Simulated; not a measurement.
C4H11Ge, charge +1, singlet, geometry from GFN2-xTB (a state made from the parent by changing its charge). Base run: the program with PBE/STO-3G.

Here is a job for the program.
Input:
```yaml
crystal:
  periodic: [false, false, false]
  atoms:
    - {symbol: C, position_ang: [-2.33340992, -0.63939662, 1.51171366]}
    - {symbol: C, position_ang: [-1.16621389, -0.70115330, 0.53092335]}
    - {symbol: C, position_ang: [-1.61245654, -0.36130736, -0.88704989]}
    - {symbol: C, position_ang: [-0.07879338, 0.29496389, 0.96632445]}
    - {symbol: Ge, position_ang: [1.28939381, 0.34124100, -0.48442085]}
    - {symbol: H, position_ang: [-3.09675328, -1.35495684, 1.21844561]}
    - {symbol: H, position_ang: [-2.77908683, 0.35185448, 1.52058642]}
    - {symbol: H, position_ang: [-2.00948035, -0.88551293, 2.51892825]}
    - {symbol: H, position_ang: [-0.75224867, -1.71707379, 0.54369078]}
    - {symbol: H, position_ang: [-2.02538565, 0.64591015, -0.93716375]}
    - {symbol: H, position_ang: [-0.74314309, -0.41322516, -1.57697891]}
    - {symbol: H, position_ang: [-2.36073440, -1.06247689, -1.24842359]}
    - {symbol: H, position_ang: [0.38816384, 0.00332565, 1.91207573]}
    - {symbol: H, position_ang: [-0.48841601, 1.30663277, 1.07396629]}
    - {symbol: H, position_ang: [1.67556514, 1.55249529, -1.34548512]}
    - {symbol: H, position_ang: [2.07615953, -0.90532411, -0.90964425]}
basis:
  gaussian:
    orbitals: STO-3G
hamiltonian:
  xc: pbe
total_charge: 1
```

Each row names what was changed in the base input (with any setting that the change needs).

```json
[
 {"change": "base", "basis functions": "49", "E (Eh)": "-2209.36513"},
 {"change": "basis = cc-pVDZ-DK; relativity = spin-free X2C", "basis functions": "138", "E (Eh)": "-2256.99960"},
 {"change": "basis = jorge-DZP-DKH; relativity = spin-free X2C", "basis functions": "158", "E (Eh)": "-2256.97581"},
 {"change": "basis = jorge-DZP-DKH; relativity = spin-free X2C; nucleus = Gaussian", "basis functions": "158", "E (Eh)": "-2256.96390"},
 {"change": "basis = cc-pVDZ-DK; relativity = none", "basis functions": "138", "E (Eh)": "-2223.34886"},
 {"change": "basis = ANO-RCC-VDZP; relativity = none", "basis functions": "138", "E (Eh)": "-2222.07618"},
 {"change": "basis = cc-pVDZ-DK; relativity = spin-free X2C; nucleus = Gaussian", "basis functions": "138", "E (Eh)": "-2256.98797"},
 {"change": "basis = jorge-DZP-DKH; relativity = none", "basis functions": "158", "E (Eh)": "-2230.07774"},
 {"change": "basis = ANO-RCC-VDZP; relativity = spin-free X2C; nucleus = Gaussian", "basis functions": "138", "E (Eh)": "-2257.12618"},
 {"change": "basis = ANO-RCC-VDZP; relativity = spin-free X2C", "basis functions": "138", "E (Eh)": "-2257.13954"}
]
```

Total energies compare only within one method and basis.

The program warned in this series: the basis is contracted for relativity, which the run leaves out.

Basis sets contracted for a relativistic Hamiltonian are a mismatch without it, so the rows without relativity aren't non-relativistic limits. No row has spin-orbit coupling; sets with core potentials leave out the core electrons.
